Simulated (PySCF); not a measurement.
**Calculated NMR data**

PySCF 2.14.0 with density-fitted response routines calculation with J: B3LYP/pcJ-1, PBE0/pcSseg-1 with gauge-including orbitals and structure optimised with GFN2-xTB; no solvent, rapidly exchanging positions averaged, no relativistic terms, one conformer.

Shifts are taken against calculated references (same method and geometry level): ¹H (31.72 ppm) and ¹³C (186.93 ppm) against TMS. Multiplet labels drop J under 1 Hz and among equivalent protons, and merge close values. Unscaled 3J(H,H) run several per cent high. Splittings of carbon signals by F and P are missing where no couplings were computed. Where no couplings were computed, multiplicities follow the n + 1 count of equivalent neighbours, and m marks all less simple cases (inequivalent or close neighbours, rings, F or P nearby). Shifts are as computed. Against solution values, carbons near 30 ppm lie about +3 ppm off and those near 130 ppm about +5 ppm. Of 1211 compounds with measured shifts, 218 miss one by over three times the rms of a fit or turn the order of signals round; such compounds aren't used in these exercises. OH and NH positions are gas-phase values without hydrogen bonding to other molecules.

**1.** `c1c[nH]nn1`, C2H3N3. ¹H NMR (400 MHz, computed): δ 11.21 (br s, 1H), 7.89 (d, J = 1.3 Hz, 1H), 7.71 (d, J = 1.3 Hz, 1H). ¹³C{¹H} NMR (computed): δ 136.1, 126.9.

**2.** `C=P1(n2cccc2)CCC1`, C8H12NP. ¹H NMR (400 MHz, computed): δ 7.29 (m, 2H), 6.62 (m, 2H), 2.84 (m, 2H), 2.65 (m, 2H), 1.75 (m, 1H), 1.56 (m, 1H), 1.10 (m, 2H). ¹³C{¹H} NMR (computed): δ 127.3, 118.2, 47.2, 29.2, 13.4.

Wall-clock times: B3LYP/pcJ-1 indirect spin-spin coupling (8 atoms), 12 s; PBE0/pcSseg-1 NMR shielding (2 runs, 8 to 22 atoms), 4.7 s to 2.4 min each. They ran on one thread (processor not recorded). The times give a sense of scale, and aren't a controlled comparison.
